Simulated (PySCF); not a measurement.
Trend along the halogens: MZn molecules

PBE0 with double-zeta basis sets in PySCF, for the lowest determinant that a PBE0 search found; no spin–orbit coupling. De refers to high-spin ground-configuration atoms. A positive dipole means M(−)Zn(+).

```tsv
M	basis	state (unpaired electrons)	Re (Å)	ωe (cm⁻¹)	De (eV)	μ (D)
F	x2c-SVPall	doublet (σ ↑)	1.783	627	2.78	3.07
Cl	x2c-SVPall	doublet (σ ↑)	2.167	378	2.11	2.84
Br	pcseg-1	doublet (σ ↑)	2.315	275	1.91	3.47
I	def2-SVP	doublet (σ ↑)	2.517	217	1.58	3.14
At	def2-SVP	doublet (σ ↑)	2.611	191	1.39	2.86
```

The shortest bond is that of ZnF (1.783 Å), the longest that of ZnAt (2.611 Å). ZnF is bound most strongly (2.78 eV) and ZnAt least (1.39 eV).

The rows differ in basis set, which adds steps of its own.

Relativity is treated differently too: F spin-free X2C; Cl spin-free X2C; Br no relativity; I scalar-relativistic core potentials; At scalar-relativistic core potentials.

Down a group bonds as a rule get longer and wavenumbers fall, partly through the reduced mass; this series shows no clear exception.

These are scalar-relativistic numbers at best; spin–orbit coupling would shift them, the dissociation energy most. States were picked by a PBE0 search and need not be the measured ground states.
